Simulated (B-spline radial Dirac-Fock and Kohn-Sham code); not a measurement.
Method: Dirac-Fock densities. Computed with a radial atomic solver.

**Question.** This computed X-ray form factor belongs to an atom or ion in its tabulated ground configuration. Which?

```csv
sin θ/λ (Å⁻¹),f₀
0.05,39.935
0.2,38.986
0.3,37.782
0.5,34.354
0.6,32.326
1,24.259
1.1,22.559
3,8.233
4,5.573
```

**Answer.** Hf³²⁺, with 40 electrons in [Kr] 4d4. f₀ tends to the number of electrons as s goes to zero, which the first rows give only roughly, and the rate of fall reflects the nuclear charge, 72.

**Question.** This computed X-ray form factor belongs to an atom or ion in its tabulated ground configuration. Which?

```csv
sin θ/λ (Å⁻¹),f₀
0.05,48.930
0.1,48.720
0.15,48.374
0.3,46.569
0.4,44.808
1.6,19.560
2,16.039
4,7.371
6,4.558
```

**Answer.** Po³⁵⁺, with 49 electrons in [Kr] 4d10 4f3. f₀ tends to the number of electrons as s goes to zero, which the first rows give only roughly, and the rate of fall reflects the nuclear charge, 84.

**Question.** This computed X-ray form factor belongs to an atom or ion in its tabulated ground configuration. Which?

| sin θ/λ (Å⁻¹) | f₀ |
| --- | --- |
| 0.11 | 36.926 |
| 0.23 | 36.680 |
| 0.31 | 36.423 |
| 0.48 | 35.643 |
| 0.86 | 32.945 |
| 0.99 | 31.800 |
| 1.33 | 28.543 |
| 1.77 | 24.309 |
| 2.05 | 21.872 |

**Answer.** Ds⁷³⁺, with 37 electrons in [Kr] 4d1. f₀ tends to the number of electrons as s goes to zero, which the first rows give only roughly, and the rate of fall reflects the nuclear charge, 110.
